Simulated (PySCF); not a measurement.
PySCF input (CCSD(T)/cc-pVDZ):

```python
from pyscf import gto, scf, mp, cc as ccmod

mol = gto.M(
    atom='''
    S    -0.00363453   -0.14274570   -1.42474196
    H     0.98044135    0.77796694   -1.50922476
    H    -0.97661241    0.79001560   -1.50559534
    S     0.00497619    0.14272871    1.42473961
    H     0.96571839   -0.80260516    1.50581212
    H    -0.99101385   -0.76510562    1.50904562
    ''',
    basis='cc-pvdz',
    charge=1,
    spin=1,
    verbose=4,
)

mf = scf.UHF(mol)
mf.conv_tol = 1e-10
mf.max_cycle = 100
mf.kernel()
mo, _, stable, _ = mf.stability(return_status=True)
if not stable:
    mf.kernel(mf.make_rdm1(mo, mf.mo_occ))
mp2 = mp.MP2(mf, frozen=10).run()
cc = ccmod.CCSD(mf, frozen=10)
cc.max_cycle = 100
cc.kernel()
et = cc.ccsd_t()
print(f'E(CCSD(T)) = {cc.e_tot + et:.9f}')
```

Output:

```
PySCF version 2.14.0

[INPUT] verbose = 4
[INPUT] num. atoms = 6
[INPUT] num. electrons = 35
[INPUT] charge = 1
[INPUT] spin (= nelec alpha-beta = 2S) = 1
[INPUT] symmetry False subgroup None
[INPUT] Mole.unit = angstrom
[INPUT] Symbol           X                Y                Z      unit          X                Y                Z       unit  Magmom
[INPUT]  1 S     -0.003634530000  -0.142745700000  -1.424741960000 AA   -0.006868266292  -0.269750278459  -2.692372102576 Bohr   0.0
[INPUT]  2 H      0.980441350000   0.777966940000  -1.509224760000 AA    1.852765632699   1.470144450566  -2.852021456812 Bohr   0.0
[INPUT]  3 H     -0.976612410000   0.790015600000  -1.505595340000 AA   -1.845529984751   1.492913118134  -2.845162847021 Bohr   0.0
[INPUT]  4 S      0.004976190000   0.142728710000   1.424739610000 AA    0.009403636244   0.269718172012   2.692367661720 Bohr   0.0
[INPUT]  5 H      0.965718390000  -0.802605160000   1.505812120000 AA    1.824943270556  -1.516703938563   2.845572501851 Bohr   0.0
[INPUT]  6 H     -0.991013850000  -0.765105620000   1.509045620000 AA   -1.872744762151  -1.445840078166   2.851682931274 Bohr   0.0

nuclear repulsion = 84.2364345703098
number of shells = 22
number of NR pGTOs = 110
number of NR cGTOs = 56
basis = cc-pvdz
ecp = {}

******** <class 'pyscf.scf.uhf.UHF'> ********
method = UHF
initial guess = minao
damping factor = 0
level_shift factor = 0
DIIS = <class 'pyscf.scf.diis.CDIIS'>
diis_start_cycle = 1
diis_space = 8
diis_damp = 0
SCF conv_tol = 1e-10
SCF conv_tol_grad = None
SCF max_cycles = 100
direct_scf = True
direct_scf_tol = 1e-13
number electrons alpha = 18  beta = 17
Set gradient conv threshold to 1e-05
init E= -797.116478856607
  alpha nocc = 18  HOMO = -0.211626856205918  LUMO = 0.0852222436220636
  beta  nocc = 17  HOMO = -0.393576386079438  LUMO = -0.211626856205918

WARN: HOMO -0.211626856205918 >= LUMO -0.211626856205918

cycle= 1 E= -797.031513647387  delta_E= 0.085  |g|= 0.233  |ddm|= 1.31
  alpha nocc = 18  HOMO = -0.621937134644324  LUMO = -0.0795116957605479
  beta  nocc = 17  HOMO = -0.618962800510958  LUMO = -0.284077401636008
  HOMO = -0.618962800511  LUMO = -0.284077401636  gap/eV = 9.11270
cycle= 2 E= -797.079408398809  delta_E= -0.0479  |g|= 0.0617  |ddm|= 0.308
  alpha nocc = 18  HOMO = -0.597458550844745  LUMO = -0.0535211900525372
  beta  nocc = 17  HOMO = -0.583505687363289  LUMO = -0.239450909926131
  HOMO = -0.583505687363  LUMO = -0.239450909926  gap/eV = 9.36221
cycle= 3 E= -797.082949322178  delta_E= -0.00354  |g|= 0.0217  |ddm|= 0.0649
  alpha nocc = 18  HOMO = -0.606231029642482  LUMO = -0.0531066729994928
  beta  nocc = 17  HOMO = -0.586411836781284  LUMO = -0.236991578037432
  HOMO = -0.586411836781  LUMO = -0.236991578037  gap/eV = 9.50821
cycle= 4 E= -797.083589478041  delta_E= -0.00064  |g|= 0.00609  |ddm|= 0.0392
  alpha nocc = 18  HOMO = -0.607174033979908  LUMO = -0.0530450888697318
  beta  nocc = 17  HOMO = -0.585464420497268  LUMO = -0.234869859039629
  HOMO = -0.585464420497  LUMO = -0.23486985904  gap/eV = 9.54016
cycle= 5 E= -797.083648107842  delta_E= -5.86e-05  |g|= 0.00239  |ddm|= 0.0124
  alpha nocc = 18  HOMO = -0.607998696159639  LUMO = -0.0532139741116327
  beta  nocc = 17  HOMO = -0.585941293928791  LUMO = -0.234869699872944
  HOMO = -0.585941293929  LUMO = -0.234869699873  gap/eV = 9.55314
cycle= 6 E= -797.083658808475  delta_E= -1.07e-05  |g|= 0.00105  |ddm|= 0.00521
  alpha nocc = 18  HOMO = -0.608042244128944  LUMO = -0.0532212314277562
  beta  nocc = 17  HOMO = -0.585928372877856  LUMO = -0.234723331368985
  HOMO = -0.585928372878  LUMO = -0.234723331369  gap/eV = 9.55678
cycle= 7 E= -797.083661798003  delta_E= -2.99e-06  |g|= 0.000406  |ddm|= 0.003
  alpha nocc = 18  HOMO = -0.608015856326913  LUMO = -0.0532331839978964
  beta  nocc = 17  HOMO = -0.585949657048777  LUMO = -0.234720492580858
  HOMO = -0.585949657049  LUMO = -0.234720492581  gap/eV = 9.55743
cycle= 8 E= -797.083662324579  delta_E= -5.27e-07  |g|= 0.000122  |ddm|= 0.00151
  alpha nocc = 18  HOMO = -0.6080130386667  LUMO = -0.0532355033440337
  beta  nocc = 17  HOMO = -0.585957906215483  LUMO = -0.234723750402018
  HOMO = -0.585957906215  LUMO = -0.234723750402  gap/eV = 9.55757
cycle= 9 E= -797.083662367921  delta_E= -4.33e-08  |g|= 3.31e-05  |ddm|= 0.000452
  alpha nocc = 18  HOMO = -0.608013214531504  LUMO = -0.0532361888457756
  beta  nocc = 17  HOMO = -0.585955362080506  LUMO = -0.234723154593392
  HOMO = -0.585955362081  LUMO = -0.234723154593  gap/eV = 9.55752
cycle= 10 E= -797.083662370716  delta_E= -2.8e-09  |g|= 1.15e-05  |ddm|= 0.00011
  alpha nocc = 18  HOMO = -0.608015204190581  LUMO = -0.0532362900336232
  beta  nocc = 17  HOMO = -0.585954284405469  LUMO = -0.234723805423795
  HOMO = -0.585954284405  LUMO = -0.234723805424  gap/eV = 9.55747
cycle= 11 E= -797.083662371034  delta_E= -3.18e-10  |g|= 3.01e-06  |ddm|= 3.99e-05
  alpha nocc = 18  HOMO = -0.608014741303585  LUMO = -0.0532363379974961
  beta  nocc = 17  HOMO = -0.585953327448733  LUMO = -0.23472323895182
  HOMO = -0.585953327449  LUMO = -0.234723238952  gap/eV = 9.55746
cycle= 12 E= -797.083662371052  delta_E= -1.85e-11  |g|= 7.98e-07  |ddm|= 8.49e-06
  alpha nocc = 18  HOMO = -0.608014877116894  LUMO = -0.05323638536448
  beta  nocc = 17  HOMO = -0.58595339077654  LUMO = -0.234723397329167
  HOMO = -0.585953390777  LUMO = -0.234723397329  gap/eV = 9.55745
Extra cycle  E= -797.083662371054  delta_E= -1.82e-12  |g|= 3.95e-07  |ddm|= 1.04e-06
converged SCF energy = -797.083662371054  <S^2> = 0.77257107  2S+1 = 2.0224451
uhf_internal: lowest eigs of H = [0.11725552 0.36046244 0.39226953]
<class 'pyscf.scf.uhf.UHF'> wavefunction is stable in the internal stability analysis

******** <class 'pyscf.mp.ump2.UMP2'> ********
nocc = (np.int64(8), np.int64(7)), nmo = (46, 46)
frozen orbitals 10
E(UMP2) = -797.360703685572  E_corr = -0.277041314518117
E(SCS-UMP2) = -797.363767030004  E_corr = -0.280104658949985
E_corr(same-spin) = -0.0603979828520254
E_corr(oppo-spin) = -0.216643331666092

******** <class 'pyscf.cc.uccsd.UCCSD'> ********
CC2 = 0
CCSD nocc = (np.int64(8), np.int64(7)), nmo = (46, 46)
frozen orbitals 10
max_cycle = 100
direct = 0
conv_tol = 1e-07
conv_tol_normt = 1e-06
diis_space = 6
diis_start_cycle = 0
diis_start_energy_diff = 1e+09
Init t2, MP2 energy = -0.277041316151972
Init E_corr(UCCSD) = -0.27704131615214
cycle = 1  E_corr(UCCSD) = -0.309384034035254  dE = -0.0323427179  norm(t1,t2) = 0.0670585
cycle = 2  E_corr(UCCSD) = -0.31751844561295  dE = -0.00813441158  norm(t1,t2) = 0.0233509
cycle = 3  E_corr(UCCSD) = -0.321539103300414  dE = -0.00402065769  norm(t1,t2) = 0.0101536
cycle = 4  E_corr(UCCSD) = -0.321501979185577  dE = 3.71241148e-05  norm(t1,t2) = 0.00192697
cycle = 5  E_corr(UCCSD) = -0.321458574800597  dE = 4.3404385e-05  norm(t1,t2) = 0.000828116
cycle = 6  E_corr(UCCSD) = -0.321474124732723  dE = -1.55499321e-05  norm(t1,t2) = 0.000346474
cycle = 7  E_corr(UCCSD) = -0.321474032425153  dE = 9.23075699e-08  norm(t1,t2) = 0.000125312
cycle = 8  E_corr(UCCSD) = -0.32147298885472  dE = 1.04357043e-06  norm(t1,t2) = 4.96114e-05
cycle = 9  E_corr(UCCSD) = -0.321473223266123  dE = -2.34411403e-07  norm(t1,t2) = 1.79992e-05
cycle = 10  E_corr(UCCSD) = -0.321473117970682  dE = 1.05295441e-07  norm(t1,t2) = 6.34763e-06
cycle = 11  E_corr(UCCSD) = -0.321473023135079  dE = 9.48356023e-08  norm(t1,t2) = 2.12911e-06
cycle = 12  E_corr(UCCSD) = -0.321472969302247  dE = 5.38328327e-08  norm(t1,t2) = 8.79004e-07
UCCSD converged
E(UCCSD) = -797.4051353403562  E_corr = -0.3214729693022466
UCCSD(T) correction = -0.00806554974779946
E(CCSD(T)) = -797.413200890
```

It need not be the lowest isomer of its formula.
